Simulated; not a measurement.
The numbers below are computed, except where a source is named.
All-electron atom: Lr LXVII in [Kr] 4d1. Level of theory: Dirac Kohn-Sham, PBE, spin-unpolarised, spherical densities, point nucleus; open shells are shared between the two j in proportion to 2j + 1 (a radial shooting solver on a logarithmic mesh with Libxc functionals).

Normalised radial functions P(r) = r R(r) (large component), r in bohr:

r	4s1/2	4p1/2	4d3/2
0.001598	0.5885	0.1737	0.0010
0.002031	0.6455	0.2126	0.0017
0.002562	0.6924	0.2598	0.0028
0.003256	0.7243	0.3209	0.0048
0.004107	0.7287	0.3945	0.0081
0.005221	0.6924	0.4879	0.0139
0.006584	0.6028	0.5961	0.0236
0.00837	0.4386	0.7245	0.0408
0.01064	0.1918	0.8616	0.0703
0.01342	-0.1209	0.9850	0.1176
0.01706	-0.4912	1.0707	0.1971
0.02151	-0.8293	1.0654	0.3170
0.02735	-1.0483	0.9059	0.5003
0.03477	-0.9969	0.5321	0.7510
0.04384	-0.5888	-0.0425	1.0423
0.05574	0.1797	-0.7621	1.3320
0.07029	1.0190	-1.3452	1.4801
0.08936	1.5165	-1.4781	1.3180
0.1136	1.1589	-0.8490	0.6821
0.1433	-0.0559	0.4023	-0.3542
0.1821	-1.5869	1.7681	-1.5222
0.2297	-2.4044	2.4019	-2.2116
0.292	-2.1007	2.0280	-2.0905
0.3682	-1.1744	1.1309	-1.3528
0.4681	-0.3918	0.3841	-0.5603
0.595	-0.0721	0.0733	-0.1372
0.7504	-0.0070	0.0075	-0.0190

4s1/2: eigenvalue -5632.1 eV, 3 radial nodes at r = 0.0123, 0.0530, 0.142 bohr, <r> = 0.244 bohr, 90 % of the charge inside 0.347 bohr. 4p1/2: eigenvalue -5440.2 eV, 2 radial nodes at r = 0.0432, 0.134 bohr, <r> = 0.239 bohr, 90 % of the charge inside 0.344 bohr. 4d3/2: eigenvalue -4593.6 eV, 1 radial node at r = 0.133 bohr, <r> = 0.254 bohr, 90 % of the charge inside 0.371 bohr.

Cost: the run behind this took 0.1 s of wall time on one thread (processor not recorded).
